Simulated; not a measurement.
n-butyl acetate (C6H12O2), singlet, geometry from GFN2-xTB. Base run: CAM-B3LYP/3-21G run with an electronic-structure code.

Here is a job for the program.
Input:
```yaml
crystal:
  periodic: [false, false, false]
  atoms:
    - {symbol: C, position_ang: [-3.89440677, 0.59454652, -0.33914431]}
    - {symbol: C, position_ang: [-2.68001968, -0.31588928, -0.20491072]}
    - {symbol: C, position_ang: [-1.38482384, 0.48734588, -0.11951388]}
    - {symbol: C, position_ang: [-0.17218977, -0.42092200, 0.01524335]}
    - {symbol: O, position_ang: [1.00033746, 0.39177182, 0.08275542]}
    - {symbol: C, position_ang: [2.16802990, -0.25184192, 0.17766581]}
    - {symbol: C, position_ang: [3.31561892, 0.72248799, 0.23727749]}
    - {symbol: O, position_ang: [2.26799694, -1.44948390, 0.20894184]}
    - {symbol: H, position_ang: [-3.81830555, 1.20228703, -1.23782775]}
    - {symbol: H, position_ang: [-4.80696323, 0.00670346, -0.39843415]}
    - {symbol: H, position_ang: [-3.96943663, 1.25962206, 0.51805895]}
    - {symbol: H, position_ang: [-2.78316202, -0.93130463, 0.69123698]}
    - {symbol: H, position_ang: [-2.63196905, -0.98823606, -1.06403610]}
    - {symbol: H, position_ang: [-1.41976689, 1.15834622, 0.74057834]}
    - {symbol: H, position_ang: [-1.26798427, 1.09989802, -1.01525903]}
    - {symbol: H, position_ang: [-0.23298041, -1.03303909, 0.92249391]}
    - {symbol: H, position_ang: [-0.08587689, -1.09870449, -0.84185072]}
    - {symbol: H, position_ang: [3.18703026, 1.38072010, 1.09268432]}
    - {symbol: H, position_ang: [3.31828247, 1.33210993, -0.66271262]}
    - {symbol: H, position_ang: [4.25120428, 0.17893113, 0.32178314]}
basis:
  gaussian:
    orbitals: 3-21G.json
hamiltonian:
  xc: cam_b3lyp
```
The basis file holds 3-21G in the JSON format of the Basis Set Exchange.

Each row names what was changed in the base input (with any setting that the change needs).

```tsv
change	ΔE vs base (eV)	<S^2>
base	0.00	0.000
charge = 1; multiplicity = 4; reference = restricted open-shell	15.74	3.750
charge = 1; multiplicity = 2; reference = restricted open-shell	9.98	0.750
charge = 2; multiplicity = 1	27.05	0.000
charge = 0; multiplicity = 5	15.05	6.007
charge = 1; multiplicity = 4	___	___
charge = 1; multiplicity = 2	9.93	0.756
charge = -1; multiplicity = 2	___	___
charge = 0; multiplicity = 5; reference = restricted open-shell	15.15	6.000
reference = unrestricted	0.00	0.000
charge = 0; multiplicity = 3	___	___
```

Q: Some entries are withheld; supply them.

A: 
- charge = 1; multiplicity = 4, ΔE vs base (eV): 15.64
- charge = 1; multiplicity = 4, <S^2>: 3.758
- charge = -1; multiplicity = 2, ΔE vs base (eV): 3.49
- charge = -1; multiplicity = 2, <S^2>: 0.753
- charge = 0; multiplicity = 3, ΔE vs base (eV): 5.35
- charge = 0; multiplicity = 3, <S^2>: 2.004

All states are at the same geometry, so the differences are vertical. Another spin state of an ion may lie lower. Anions depend strongly on diffuse functions, and one that lies above the neutral species isn't bound at this level. A row whose <S^2> is well above S(S+1) is a mixture of spin states.
